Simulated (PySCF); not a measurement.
# `C=C/C(C#N)=C/CC=O`, C$_{7}$H$_{7}$NO

Molfile (atoms numbered from 1):
```
C7H7NO
     RDKit          3D

 16 15  0  0  0  0  0  0  0  0999 V2000
    3.0943    0.2169   -0.2609 C   0  0  0  0  0  0  0  0  0  0  0  0
    1.9306   -0.2030   -0.7425 C   0  0  0  0  0  0  0  0  0  0  0  0
    0.6608   -0.0867   -0.0359 C   0  0  0  0  0  0  0  0  0  0  0  0
    0.6809    0.5157    1.2483 C   0  0  0  0  0  0  0  0  0  0  0  0
    0.6871    0.9973    2.2887 N   0  0  0  0  0  0  0  0  0  0  0  0
   -0.5005   -0.5292   -0.5489 C   0  0  0  0  0  0  0  0  0  0  0  0
   -1.8269   -0.3992    0.1154 C   0  0  0  0  0  0  0  0  0  0  0  0
   -2.8266    0.3593   -0.7262 C   0  0  0  0  0  0  0  0  0  0  0  0
   -2.6520    0.7567   -1.8398 O   0  0  0  0  0  0  0  0  0  0  0  0
    4.0056    0.1150   -0.8243 H   0  0  0  0  0  0  0  0  0  0  0  0
    3.1747    0.6779    0.7102 H   0  0  0  0  0  0  0  0  0  0  0  0
    1.8665   -0.6615   -1.7203 H   0  0  0  0  0  0  0  0  0  0  0  0
   -0.5066   -0.9805   -1.5319 H   0  0  0  0  0  0  0  0  0  0  0  0
   -2.2637   -1.3893    0.2925 H   0  0  0  0  0  0  0  0  0  0  0  0
   -1.7449    0.1003    1.0846 H   0  0  0  0  0  0  0  0  0  0  0  0
   -3.7869    0.5192   -0.1978 H   0  0  0  0  0  0  0  0  0  0  0  0
  1  2  2  0
  2  3  1  0
  3  4  1  0
  4  5  3  0
  3  6  2  0
  6  7  1  0
  7  8  1  0
  8  9  2  0
  1 10  1  0
  1 11  1  0
  2 12  1  0
  6 13  1  0
  7 14  1  0
  7 15  1  0
  8 16  1  0
M  END
```

Level of theory: GIAO B97-2/pcSseg-1 magnetisability, rotational g tensor and spin-rotation constants, non-relativistic, gas phase in PySCF. Geometry: GFN2-xTB.

(1) What are the magnetisability and the molar susceptibility?

(2) Split it along the inertial axes a, b, c into diamagnetic and paramagnetic parts about the centre of mass, with the quadrupole moment.

(3) And the rotational g tensor?

## Answers

(1) Isotropic -1018 × 10⁻³⁰ J/T², or -61.3 × 10⁻⁶ cm³/mol; principal values -1232, -990, -831 × 10⁻³⁰ J/T², anisotropy 350 × 10⁻³⁰ J/T² (root of half the summed squared differences of the principal values). The susceptibility is in cgs units.

(2) 
```
axis  χ (10⁻⁶ cm³/mol)  diamagnetic (10⁻⁶ cm³/mol)  paramagnetic (10⁻⁶ cm³/mol)  summed x² of all electrons (Å²)  quadrupole Θ (D Å)
   a             -59.6                      -508.6                        449.0                            288.2               +4.13
   b             -51.0                     -1340.8                       1289.8                             92.1               -4.61
   c             -73.2                     -1613.4                       1540.2                             27.8               +0.47
```
Anisotropies 2χaa − χbb − χcc = +5.0 and 2χbb − χaa − χcc = +30.9 × 10⁻⁶ cm³/mol. Θ is traceless in Buckingham's convention.

(3) 
| axis | rotational constant (GHz) | g | nuclear part | electronic part |
| --- | --- | --- | --- | --- |
| a | 2.9022 | -0.0536 | 0.5586 | -0.6122 |
| b | 0.9400 | -0.0189 | 0.5507 | -0.5696 |
| c | 0.7717 | -0.0085 | 0.5498 | -0.5584 |

Asymmetric top; isotopes 12C, 1H, 14N, 16O; no vibrational averaging.

Time and hardware: the PySCF run behind this (16 atoms in its input) took 38 s of wall time on one thread of Arm Neoverse V1, with a peak memory of 0.95 GiB. The host was shared with other jobs, which can slow a run.
